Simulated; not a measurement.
Reactions of `[SiH3]C=S`.

Isolated molecules relaxed with PBE0-D4/def2-TZVP; ΔE leaves out vibrations. CBS: MP2 limit from def2 TZ/QZ plus the TZ coupled-cluster correction, frozen cores. This one scheme is used for every species. DFT in def2-TZVPP. Elements past krypton have def2 core potentials. For Br, Ga, Ge, Se, Sn outer-core shells are correlated without core-valence functions, which leaves a few kJ/mol of doubt a bond. Scalar relativity is left out up to krypton. One conformer a species, not always the lowest. Close contacts that the SMILES don't draw, and that count in the energies: S···Ga 2.77 Å in `[F][GaH][CH2]S`; Ga···S 2.62 Å in `S[CH2][GaH2]`.

```json
{"reaction": "`[SiH3]C=S` + `COC(N)(O)F` → `NC(O)(F)O[SiH3]` + `CC=S`", "MP2/CBS(def2) (eV)": "-1.70", "ωB97X-V (eV)": "-1.60"}
{"reaction": "`[SiH3]C=S` + `[OH][GeH2][SnH3]` → `S=C[SiH2][SnH3]` + `[OH][GeH3]`", "MP2/CBS(def2) (eV)": "0.09", "ωB97X-V (eV)": "0.10"}
{"reaction": "`[SiH3]C=S` + `[F][GaH][CH2]S` → `F[SiH2]C=S` + `S[CH2][GaH2]`", "MP2/CBS(def2) (eV)": "-0.46", "ωB97X-V (eV)": "-0.37"}
{"reaction": "`[SiH3]C=S` + `[AlH2][SeH]` → `[AlH2][Se][SiH3]` + `C=S`", "MP2/CBS(def2) (eV)": "-0.75", "ωB97X-V (eV)": "-0.69"}
{"reaction": "`[SiH3]C=S` + `[OH][Al]([Cl])[Br]` → `[SiH3][O][Al]([Cl])[Br]` + `C=S`", "MP2/CBS(def2) (eV)": "-1.14", "ωB97X-V (eV)": "-1.14"}
{"reaction": "`[SiH3]C=S` + `C[NH][AlH][F]` → `C[N]([SiH3])[AlH][F]` + `C=S`", "MP2/CBS(def2) (eV)": "-0.56", "ωB97X-V (eV)": "-0.54"}
{"reaction": "`[SiH3]C=S` + `FC([SiH3])CBr` → `S=C[SiH2]Br` + `CC(F)[SiH3]`", "MP2/CBS(def2) (eV)": "-1.66", "ωB97X-V (eV)": "-1.56"}
{"reaction": "`[SiH3]C=S` + `FC1([SeH])C=N1` → `S=C[SiH2][SeH]` + `FC1C=N1`", "MP2/CBS(def2) (eV)": "-1.25", "ωB97X-V (eV)": "-1.15"}
{"reaction": "`[SiH3]C=S` + `CNP` → `[SiH3]NP` + `CC=S`", "MP2/CBS(def2) (eV)": "-1.30", "ωB97X-V (eV)": "-1.23"}
{"reaction": "`[SiH3]C=S` + `CO[SiH2][AlH2]` → `[AlH2][SiH2]O[SiH3]` + `CC=S`", "MP2/CBS(def2) (eV)": "-1.99", "ωB97X-V (eV)": "-1.88"}
```

(1) Give the CCSD(T)/CBS values in the same order. (Estimate.)

Largest T1 diagnostic: 0.016, for `C=S`.

## Answers

(1) The program gave: -1.62, 0.10, -0.44, -0.71, -1.14, -0.54, -1.59, -1.22, -1.24, -1.91 eV.

Wall times of runs on species here (4 to 12 atoms): PBE0-D4/def2-TZVPP single point (27 runs), 0.4 to 6.5 s each on 2 to 4 threads; wB97X-V/def2-TZVPP single point (27 runs), 1 to 15 s each on 2 to 4 threads; PBE0-D4/def2-TZVP relaxation (27 runs), 2.2 s to 2.7 min each on 2 to 4 threads, plus one NVIDIA H100 GPU for one of the runs; CCSD(T)/def2-TZVPP single point (27 runs), 1.8 s to 9.1 min each on 2 to 4 threads, plus one NVIDIA H100 GPU for one of the runs; PBE0-D4/def2-TZVP vibrational analysis (20 runs), 11 s to 3.5 min each on 2 to 4 threads. They ran on various AMD EPYC, Arm Neoverse and Intel Xeon processors (where recorded). Some hosts and some GPUs were shared, and the program was a development build.
